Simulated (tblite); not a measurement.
Start geometry of `FCCC1COC1` from a force field or distance geometry (Å):
```
atom  x, y, z in Å
F1     2.1014   -0.6787    1.2894
C2     1.9711    0.0876    0.1100
C3     0.7679   -0.4312   -0.6231
C4    -0.4058   -0.2124    0.3053
C5    -1.7066   -0.6779   -0.2636
O6    -2.1632    0.6340   -0.1833
C7    -0.9746    1.1800    0.3331
H8     2.8749   -0.0366   -0.4889
H9     1.8271    1.1194    0.4695
H10    0.6391    0.1385   -1.5726
H11    0.8147   -1.5255   -0.8356
H12   -0.1836   -0.6713    1.2997
H13   -2.2654   -1.3588    0.4346
H14   -1.6351   -1.1114   -1.2964
H15   -0.4944    1.9344   -0.3170
H16   -1.1750    1.6189    1.3273
```

Q: What comes out of this run: GFN2-xTB geometry optimisation, gas phase (tblite 0.8.0)?

A: 
```
atom  x, y, z in Å
F1     2.3392   -0.6565    1.2419
C2     2.0594    0.0756    0.1127
C3     0.7928   -0.4455   -0.5522
C4    -0.4310   -0.2429    0.3303
C5    -1.7749   -0.6667   -0.2770
O6    -2.2672    0.6733   -0.2207
C7    -1.0501    1.1625    0.3465
H8     2.9277   -0.0255   -0.5462
H9     1.9486    1.1157    0.4353
H10    0.6620    0.0714   -1.5042
H11    0.9137   -1.5128   -0.7514
H12   -0.2429   -0.6545    1.3223
H13   -2.3798   -1.3471    0.3278
H14   -1.7239   -1.0373   -1.3051
H15   -0.5685    1.8979   -0.3060
H16   -1.2128    1.6015    1.3347
```

The energy falls by 37.1 kJ/mol over 37 L-BFGS steps, the largest force on an atom goes from 2.93 to 0.009 eV/Å, and the atoms move by 0.112 Å rms after alignment. The bond that changes most is C4–C5 (four-membered-ring carbon to sp3 carbon bound to oxygen), which lengthens by 0.040 Å. Bonds longer at the end by more than 0.005 Å: 6 of 16; shorter: 9. Among the angles that change most is C2–C3–C4, from 105.8° to 111.7°. Rotational constants go from 6313, 1503, 1447 to 6684, 1356, 1301 MHz. The orientation of the end geometry is arbitrary; only internal coordinates are fixed.

Its GFN2-xTB frequencies are all real (lowest 64 cm⁻¹). One conformer, not necessarily the lowest. 2 starts were optimised and ended at 0.00 and 0.23 kcal/mol (GFN2-xTB); the lowest of these is shown.

The numbers are calculated, not measured.

Wall time of the runs with 16 atoms in the input: GFN2-xTB geometry optimisation, 0.3 s; GFN2-xTB harmonic vibrations run, 0.64 s. They ran on one thread of Arm Neoverse N1. Each time covers all that its run computed. The hosts were shared with other jobs, which can slow a run.
